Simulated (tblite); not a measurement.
C₄H₉NOSi₂.
Structure used (GFN2-xTB), in Å, numbered top down from 1:
```xyz
17
C4H9NOSi2 angstrom
O      2.906    0.861    0.860
C      2.794    1.079   -0.328
N      1.822    0.509   -1.036
Si     0.811   -0.553   -0.036
C     -0.637   -1.034   -1.145
C     -1.863   -0.812   -0.685
C     -2.160   -0.201    0.651
Si    -0.566    0.467    1.502
H      3.476    1.750   -0.877
H      1.722    0.708   -2.017
H      1.672   -1.704    0.255
H     -0.518   -1.501   -2.113
H     -2.736   -1.081   -1.273
H     -2.923    0.569    0.524
H     -2.628   -0.968    1.273
H     -0.544   -0.012    2.887
H     -0.636    1.935    1.548
```

All values are computed: GFN2-xTB (tblite) harmonic vibrations without scaling, gas phase. This tight-binding method is rough: wavenumbers can miss measured ones by several per cent, in bad cases by 10 to 20. Modes of hydrogen on silicon can be 10 to 20 % off. One conformer, not necessarily the lowest.

Harmonic wavenumbers (cm⁻¹): 49.2, 68.5, 87.6, 130.3, 144.4, 280.6, 307.1, 328.9, 401.7, 462.5, 520.6, 543.1, 550.1, 571.4, 631.3, 642.4, 662.9, 688.4, 720.5, 776.2, 785.2, 793.4, 799.6, 930.8, 935.2, 993.9, 1112.4, 1139.5, 1149.9, 1258.3, 1323.2, 1334.1, 1377.8, 1460.6, 1653.3, 1716.8, 2180.8, 2210.5, 2224.1, 2802.6, 2944.2, 2974.9, 2996.1, 3049.8, 3473.4.

A = 2702, B = 1039, C = 819.0 MHz; mass 143.022 u (most abundant isotopes); point group C1, symmetry number 1.

Zero-point energy?

½Σν̃ = 26094 cm⁻¹ = 312.16 kJ/mol.

Entropy at 500 K, 1 bar (ideal gas, RRHO, classical rotation)?

Translation 181.50, rotation 129.15, vibration 211.61: S = 522.3 J/(mol K).

And Cp and H(500 K) − H(0)?

Cp = 236.37 J/(mol K), of which vibrations give 203.11 (their classical limit is 45 R = 374.2); H(500 K) − H(0) = 70.90 kJ/mol without the zero-point energy, 54.28 from vibrations.

How do the functions run with temperature in this model?

| T (K) | S (J/(mol K)) | Cp (J/(mol K)) | H − H(0) (kJ/mol) | G − H(0) (kJ/mol) | ln q(vib) |
| --- | --- | --- | --- | --- | --- |
| 50 | 248.3 | 57.0 | 2.14 | -10.27 | 0.55 |
| 100 | 294.1 | 77.0 | 5.51 | -23.90 | 1.82 |
| 298.15 | 418.1 | 167.3 | 29.62 | -95.02 | 7.04 |
| 373.15 | 458.9 | 196.8 | 43.31 | -127.92 | 9.04 |
| 750 | 628.9 | 288.7 | 137.08 | -334.57 | 18.67 |
| 1000 | 716.8 | 321.8 | 213.68 | -503.11 | 24.38 |

q(vib) and H(0) count from the zero-point level.

What must be added to the electronic energy to get the Gibbs energy at 500 K and 1 bar?

ZPE + [H(500 K) − H(0)] − T·S = 312.16 + 70.90 − 261.13 = 121.93 kJ/mol.

Hindered rotation and anharmonicity are outside this model. Other conformers, if any are populated, would add a mixing term that is left out. The structure is chiral; the term R ln 2 for an equal mix with its mirror image is left out.

Time and hardware: the GFN2-xTB harmonic vibrations run behind this (17 atoms in its input) took 0.76 s of wall time on one thread of Arm Neoverse V1. The host was shared, so the time is rough.
